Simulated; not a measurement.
Harmonic frequencies (cm⁻¹) at PBE0-D4/def2-TZVP from the program: 46, 84, 158, 222, 250, 304, 335, 412, 525, 556, 588, 720, 799, 883, 943, 1116, 1156, 1194, 1216, 1227, 1319, 1348, 1395, 1402, 1433, 3087, 3095.

Each molecule was computed in one conformer, which needn't be the lowest.

**Question.** Which molecule is it?
A. `FC(F)C(F)(F)C(F)F`
B. `FC(F)C(F)C(F)(F)F`
C. `FC(F)(F)CC(F)(F)F`
D. `FCC(F)(F)C(F)(F)F`

**Answer.** B.

Wall-clock times of runs on species here: PBE0-D4/def2-TZVP vibrational analysis (4 runs), 1.9 to 2.5 min each. They ran on one NVIDIA H100 GPU, with 2 threads of AMD EPYC 7R13. Shared hosts and GPUs; development build.
